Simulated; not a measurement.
Gas-phase electronic energies from the program, PBE0-D4/def2-TZVP geometries. CCSD(T)/CBS is the MP2 limit (def2-TZVPP, def2-QZVPP) plus CCSD(T) − MP2 in def2-TZVPP, frozen cores. This one scheme is used for every species. Functionals use def2-TZVPP. B3LYP here is the variant with VWN-RPA as its local correlation; programs differ in this. For Se outer-core shells are correlated without core-valence functions, which leaves a few kJ/mol of doubt a bond. Scalar relativity is left out up to krypton.

`F[SiH]1C[Se]1` + SiH₄ → `[SiH3][SiH]1C[Se]1` + H–F  (formal exchange of groups at the Si–F bond)

```
             level  ΔE (kcal/mol)  difference from CCSD(T)/CBS
           PBE0-D4           25.4                         -3.0
          B3LYP-D4           29.9                          1.5
           ωB97X-V           30.1                          1.7
           ωB97M-V           31.1                          2.7
            B2PLYP           31.7                          3.3
               PBE           26.1                         -2.3
            r2SCAN           30.0                          1.6
              PBE0           26.7                         -1.7
     HF/def2-TZVPP           36.6                          8.2
    MP2/def2-TZVPP           29.2                          0.8
SCS-MP2/def2-TZVPP           31.2                          2.8
   CCSD/def2-TZVPP           30.0                          1.6
     HF/def2-QZVPP           37.1                          8.7
    MP2/def2-QZVPP           29.1                          0.7
SCS-MP2/def2-QZVPP           31.0                          2.6
      HF/CBS(def2)           37.2                          8.8
       CCSD(T)/CBS           28.4                            0
```

Largest T1 diagnostic among the species: 0.012.

In def2-TZVPP, CCSD(T) changes the Hartree–Fock value by −7.7 kcal/mol (the triples alone add −1.1 kcal/mol) and MP2 changes it by −7.4 kcal/mol. The D4 term adds −2.3 kcal/mol with B3LYP and −1.3 kcal/mol with PBE0; it sums over pairs of atoms, weighted by their polarisabilities, and B3LYP, whose exchange is more repulsive, gets the larger term.

CCSD(T)/CBS has its own doubt, a few kJ/mol and more with outer-core shells, so smaller differences from it don't rank the levels.

Wall times of runs on species here (2 to 10 atoms): B97M-V/def2-TZVPP single point (3 runs), 0.45 to 13 s each on 2 threads; B3LYP-D4/def2-TZVPP single point (4 runs), 0.25 to 6.5 s each on 2 to 4 threads; CCSD(T)/def2-QZVPP single point (2 runs), 0.75 to 12 s each on 2 threads; wB97M-V/def2-TZVPP single point (4 runs), 0.55 to 16 s each on 2 to 4 threads; PBE0-D4/def2-TZVP relaxation (4 runs), 0.76 to 40 s each on 2 to 4 threads; CCSD(T)/def2-TZVPP single point (4 runs), 0.25 s to 3.1 min each on 2 to 4 threads. The processor was Arm Neoverse V1 (where recorded). Some hosts were shared, so the times are rough. The program was a development build.
